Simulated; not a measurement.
Ideal-gas functions of CH$_{5}$ISSi, SMILES `CS[SiH2]I` at 600 K and 1 bar, from a frequency run at PBE0-D4/def2-TZVP.

Molar mass 204.11 g/mol, point group C1 (symmetry number 1), electronic degeneracy 1, moments of inertia 96.969, 535.917, 593.378 u Å². Harmonic wavenumbers (cm⁻¹, unscaled): 67, 115, 132, 202, 350, 514, 539, 689, 727, 803, 912, 973, 990, 1349, 1465, 1473, 2230, 2261, 3065, 3158, 3166.

Use S(trans) = R[1.5 ln M + 2.5 ln T − 1.1517]; rotational temperatures θ = 24.2544 K / I; S(rot) = R[ln(√π/σ · √(T³/θAθBθC)) + 1.5]; for each mode x = 1.438777 ν̃/T, S = R[x/(eˣ − 1) − ln(1 − e⁻ˣ)] and H = RT x/(eˣ − 1); 1 cm⁻¹ = 0.0119627 kJ/mol; R = 8.31446 J/(mol·K).

**Question.** By hand: the entropy, in J/(mol·K).

**Answer.** Translation 189.7. Rotation: θ = 0.2501, 0.0453, 0.0409 K, giving 128.9. Vibration, mode by mode: 23.53, 19.05, 17.91, 14.42, 10.01, 7.08, 6.74, 5.03, 4.67, 4.04, 3.29, 2.93, 2.84, 1.44, 1.15, 1.13, 0.25, 0.24, 0.04, 0.04, 0.04, in all 125.9. Electronic 0.0. Sum 444.5 J/(mol·K).

**Question.** By hand: H − E and G − E in kJ/mol, counted from the electronic energy.

**Answer.** Zero-point energy ½ × 25180 × 0.0119627 = 150.6; thermal vibration 36.5; translation, rotation and pV give 4 RT = 20.0. H − E = 207.1 kJ/mol, and G − E = 207.1 − 600 × 444.5/1000 = -59.6 kJ/mol.

Vibration gives 28 % of the entropy, 60.5 J/(mol·K) of it from the modes under 150 cm⁻¹: soft modes count most, and the harmonic formula is weakest for them. The sum counts one conformer and one mirror image; others add a mixing term.

Wall-clock times of runs on this molecule (9 atoms): PBE0-D4/def2-TZVP relaxation, 26 s; PBE0-D4/def2-TZVP vibrational analysis, 2.2 min. They ran on 4 threads (processor not recorded). The program was a development build.
